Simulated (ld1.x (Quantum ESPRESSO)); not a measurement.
The numbers below are computed, except where a source is named.
# Pseudopotentials across the periodic table

Generated with ld1.x 7.5 (TM, RRKJ, ultrasoft, PAW), atompaw 4.2 or ONCVPSP 4.0.1. The cutoff is in Ry: for ld1.x and atompaw files where the sum of valence levels is converged to 10 mRy in a Bessel basis, for ONCV files where the hardest occupied wave has 1 mHa per electron of residual kinetic energy. The error is the largest all-electron minus pseudo excitation energy over each file’s own test configurations (ionisations up to +4, promotions, holes and added fractions of an electron), all of which were solved. The labels leave out finer settings (local radius, basis sizes, second energies), which also bear on the numbers. Spin-polarised tests are not counted. The rows are a selection from randomly drawn settings: files with unsolved tests, undetermined cutoffs or missed reference levels are left out.

A true bound ghost makes a file unfit for plane-wave use even where its test errors are small: the radial tests pick states by their node count and pass the ghost by.

```tsv
element	potential	cutoff (Ry)	largest error (meV)	bound ghosts
Cr	RRKJ, PBE, fully relativistic, rc 2.65/2.60/2.25 (spd), local s, core correction no, reference 3d5 4s0.5 4p0.5	35	-32	none
I	TM semilocal, PBE, scalar-relativistic, rc 2.04/2.64/1.66 (spd), local d, core correction no, reference 4d10 5s2 5p5	90	-114	none
Hg	TM semilocal, PBE, scalar-relativistic, rc 2.40/3.25/1.95 (spd), local d, core correction yes, reference 5d10 6s2 6p0	45	-190	none
Am	TM, PBE, scalar-relativistic, rc 3.72/4.20/2.15 (spd), local s, core correction yes, reference 6d1 7s1 7p0	10	-54	none
```

Task: Fill in the row for Ru: TM, revPBE, fully relativistic, rc 2.05/2.95/1.75 (spd), local p, core correction no, reference 4d7 5s1 5p0.

Result: cutoff 50 Ry, largest error -643 meV, bound ghosts: none.

Task: Fill in the row for Ge: TM, PBE, scalar-relativistic, rc 1.70/1.55/1.40 (spd), local p, core correction yes, reference 4s2 4p1.

Result: cutoff 35 Ry, largest error -212 meV, bound ghosts: s, d.

Task: Fill in the row for Mg: ultrasoft, PBE, scalar-relativistic, rc 1.05/1.15 (sp), local smoothed, core correction yes, reference 2s2 2p6 3s2 3p0.

Result: cutoff 70 Ry, largest error -3.6 meV, bound ghosts: none.

Cost: 7 timed runs behind this needed 1.1 to 3.6 s of wall time each (median 2.1 s), on one thread (processor not recorded).
